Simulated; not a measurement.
Born–Oppenheimer molecular dynamics of AlBCl3H3O (9 atoms, charge 0, multiplicity 1). It starts at the highest image of a converged band, a first-order saddle point between two minima.

The calculation used UKS B3LYP/6-31G.

```
ensemble                      : NVE (velocity Verlet)
time step                     : 0.5 fs
steps asked                   : 200
starting velocities drawn for : 100 K
seed                          : 9579
```

First frame:

```xyz
9
Properties=species:S:1:pos:R:3
Al 0.083 -1.546 0.284
Cl 1.959 -0.174 0.524
H 0.130 -2.460 -1.020
H -0.574 -1.887 1.687
B 0.010 1.343 -0.006
O -0.687 0.141 -0.441
Cl 0.559 2.453 -1.320
Cl -0.393 1.977 1.624
H -1.086 0.154 -1.331
```

**Question.** What does the run give?

**Answer.** All steps were run.

```
steps done                                               : 200
time covered                                             : 100 fs
mean temperature over the second half                    : 73 K
spread of the potential energy over the second half      : 1.8 meV per atom
mean potential energy of the second half above the start : 2.8 meV per atom
```

The conserved energy stayed within 0.014 meV per atom of its start (net change 0.0071 meV per atom), so the integration is sound. A run of 0.1 ps of so small a system gives no equilibrium averages. The orbitals were unrestricted but ended closed-shell. Limits of this set-up: no polarisation functions.

**Question.** What happens to the structure?

**Answer.** Between its relaxed ends the band would form Cl2–B5. These pairs go: Cl2–B5 2.53 → 2.15 Å. In the last frame they stand as after the step (other bonds may differ from the relaxed reactants and products). It ends as one piece, AlBCl3H3O. Pairs count as bonded within 1.25 times the sum of covalent radii (0.12 Å more for H–H). Another seed would give other details.

**Question.** How do temperature and energy run in time?

**Answer.** 
```csv
time (fs),T (K),potential energy less start (eV),conserved less start (meV/atom)
0,100,0.000,0.00
8,49,0.047,0.01
16,51,0.044,0.01
24,46,0.049,0.01
32,55,0.041,0.01
40,61,0.035,0.00
48,42,0.053,0.01
56,62,0.034,0.01
64,56,0.040,0.01
72,68,0.029,0.01
80,76,0.022,0.01
88,76,0.022,0.01
96,106,-0.006,0.01
```

Time of the run: 8 min on 2 threads of Intel(R) Xeon(R) 6975P-C (Granite Rapids), with other jobs on the host, peak memory 0.32 GiB.
